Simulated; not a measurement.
CHFOSi, SMILES `O=C[Si]F` (charge 0, multiplicity 3).

Cartesian coordinates (Å):
```xyz
5

O     -0.8898     1.1699    -0.0914
C     -0.7207    -0.0204    -0.0030
Si     1.0392    -0.7895     0.0643
F      2.1028     0.4069    -0.0166
H     -1.5315    -0.7668     0.0467
```
Charge 0, spin multiplicity 3.

Question: Give the natural occupations of the active orbitals, the CASSCF energy and the corrected energy for frozen-core SC-NEVPT2@CASSCF(6e,6o)/cc-pVTZ // PBE0-D3(BJ)/def2-TZVP.

Answer: 
| Item | Result |
|---|---|
| natural occupations | 1.98, 1.94, 1.00, 1.00, 0.06, 0.02 |
| CASSCF energy | -501.7984 Ha |
| corrected energy | -502.4200 Ha |
